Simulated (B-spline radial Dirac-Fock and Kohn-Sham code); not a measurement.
Calculated with a B-spline atomic structure program, using Dirac-Fock ΔSCF + Breit + QED. Free atoms and ions in their tabulated ground configurations, energies from the vacuum level.

Q: Order these levels by binding energy, lowest first.
A. Rn⁵⁺ 3p1/2
B. Re⁷⁺ 3p3/2
C. Rn⁺ 3d3/2
D. Ac²⁺ 3d5/2
E. Rg 3d3/2
F. Tc³⁺ 2p1/2

A: B (2484.3 eV), F (2841.0 eV), C (3031.3 eV), D (3243.8 eV), A (4224.3 eV), E (6452.7 eV).

Q: Order these levels by binding energy, lowest first.
A. Pr⁷⁺ 4d3/2
B. Ir⁴⁺ 4d5/2
C. Pa⁷⁺ 5s
D. Xe⁵⁺ 4s
E. Pm 4p1/2
F. Pa⁵⁺ 5p1/2

A: A (226.0 eV), E (275.7 eV), D (286.2 eV), F (311.8 eV), B (360.3 eV), C (408.2 eV).

Q: Order these levels by binding energy, lowest first.
A. Os⁴⁺ 4f7/2
B. Fm 6s
C. Ni³⁺ 3d
D. Xe⁴⁺ 4d3/2
E. Bk⁴⁺ 6p1/2
F. Db⁴⁺ 6p3/2

A: C (55.12 eV), B (68.16 eV), F (77.22 eV), E (80.93 eV), A (108.0 eV), D (117.2 eV).

Q: Order these levels by binding energy, lowest first.
A. Sg⁺ 4s
B. Tc⁴⁺ 2s
C. S⁷⁺ 1s
D. Pb 3d3/2
E. Bi⁴⁺ 3s
F. Ag²⁺ 2p3/2

A: A (2461.5 eV), D (2593.8 eV), C (2662.0 eV), B (3113.0 eV), F (3385.3 eV), E (4058.5 eV).

Q: Order these levels by binding energy, lowest first.
A. I⁶⁺ 4d3/2
B. Yb⁴⁺ 5p3/2
C. Ge²⁺ 3p1/2
D. Pr 4d3/2
E. Pr⁶⁺ 5s
F. Tl⁶⁺ 5d

A: B (77.83 eV), F (99.64 eV), E (117.7 eV), D (121.6 eV), A (135.1 eV), C (158.7 eV).
